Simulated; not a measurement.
Coulomb parameter of the 5f shell of the fermium ion Fm2+ in the model configuration [Rn] 5f11 7p1, as a second difference U = [E(n + 1) + E(n - 1) - 2 E(n)] / (1)^2 with all orbitals relaxed. "Bare": the charge of the atom changes with n. "Screened": the 7p shell takes up the change at fixed total charge, which measures U(5f,5f) + U(7p,7p) - 2 U(5f,7p). Method: Dirac Kohn-Sham, PBEsol, spin-unpolarised, spherical densities, finite nucleus; open shells are shared between the two j in proportion to 2j + 1; Fermi nuclear charge, rms radius 5.89 fm (estimated from 0.836 A^(1/3) + 0.57 fm); computed with a radial shooting solver on a logarithmic mesh with Libxc functionals.

[
 {"case": "start", "configuration": "[Rn] 5f11 7p1", "E - E(n) (eV)": "0.000"},
 {"case": "bare +1", "configuration": "[Rn] 5f12 7p1", "E - E(n) (eV)": "-20.137"},
 {"case": "bare -1", "configuration": "[Rn] 5f10 7p1", "E - E(n) (eV)": "34.943"},
 {"case": "screened +1", "configuration": "[Rn] 5f12", "E - E(n) (eV)": "-11.984"},
 {"case": "screened -1", "configuration": "[Rn] 5f10 7p2", "E - E(n) (eV)": "17.904"}
]

U(bare) = 14.806 eV, U(screened by 7p) = 5.920 eV.

Time and hardware: 5 timed runs behind this took 0.19 to 0.2 s of wall time each (median 0.2 s), on one thread (processor not recorded).
